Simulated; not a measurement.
Neutral meitnerium, 109 electrons, occupied as [Rn] 5f14 6d8 7s1 (a chosen configuration; the ground configuration is not known). Method: Dirac Kohn-Sham, exchange-only LDA, spin-unpolarised, spherical densities, point nucleus; open shells fill j = l - 1/2 first; computed with a radial shooting solver on a logarithmic mesh with Libxc functionals.

Normalised radial functions P(r) = r R(r) (large component), r in bohr:

| r | 6p1/2 | 7s1/2 | 6d5/2 |
|---|---|---|---|
| 0.000862 | 0.0338 | 0.0407 | 0.0000 |
| 0.001187 | 0.0426 | 0.0468 | 0.0000 |
| 0.001622 | 0.0537 | 0.0526 | 0.0000 |
| 0.002216 | 0.0683 | 0.0573 | 0.0001 |
| 0.003027 | 0.0874 | 0.0596 | 0.0002 |
| 0.004135 | 0.1121 | 0.0576 | 0.0006 |
| 0.005695 | 0.1439 | 0.0485 | 0.0013 |
| 0.00778 | 0.1803 | 0.0301 | 0.0031 |
| 0.01063 | 0.2173 | 0.0013 | 0.0068 |
| 0.01452 | 0.2430 | -0.0356 | 0.0146 |
| 0.01984 | 0.2356 | -0.0705 | 0.0298 |
| 0.02732 | 0.1628 | -0.0844 | 0.0576 |
| 0.03732 | 0.0083 | -0.0541 | 0.0989 |
| 0.05099 | -0.1975 | 0.0236 | 0.1466 |
| 0.06965 | -0.3306 | 0.1043 | 0.1723 |
| 0.09592 | -0.2085 | 0.0970 | 0.1240 |
| 0.131 | 0.1770 | -0.0366 | -0.0241 |
| 0.179 | 0.4556 | -0.1579 | -0.1961 |
| 0.2446 | 0.1597 | -0.0589 | -0.2061 |
| 0.3341 | -0.4896 | 0.1776 | 0.0407 |
| 0.4601 | -0.5412 | 0.1573 | 0.3220 |
| 0.6286 | 0.3017 | -0.1765 | 0.2519 |
| 0.8588 | 1.0760 | -0.3292 | -0.1705 |
| 1.173 | 1.0523 | -0.0175 | -0.5943 |
| 1.603 | 0.5586 | 0.4572 | -0.7475 |
| 2.207 | 0.1658 | 0.6903 | -0.6380 |
| 3.016 | 0.0277 | 0.5911 | -0.4268 |
| 4.12 | 0.0022 | 0.3446 | -0.2316 |
| 5.628 | 0.0001 | 0.1362 | -0.0997 |
| 7.689 | 0.0000 | 0.0339 | -0.0322 |

6p1/2: eigenvalue -74.749 eV, 4 radial nodes at r = 0.0378, 0.115, 0.264, 0.572 bohr, <r> = 1.08 bohr, 90 % of the charge inside 1.54 bohr. 7s1/2: eigenvalue -6.888 eV, 6 radial nodes at r = 0.0108, 0.0470, 0.122, 0.264, 0.540, 1.19 bohr, <r> = 2.76 bohr, 90 % of the charge inside 4.09 bohr. 6d5/2: eigenvalue -3.261 eV, 3 radial nodes at r = 0.126, 0.321, 0.769 bohr, <r> = 2.18 bohr, 90 % of the charge inside 3.46 bohr.

Timing: the calculation behind this needed 0.3 s of wall time on one thread (processor not recorded).
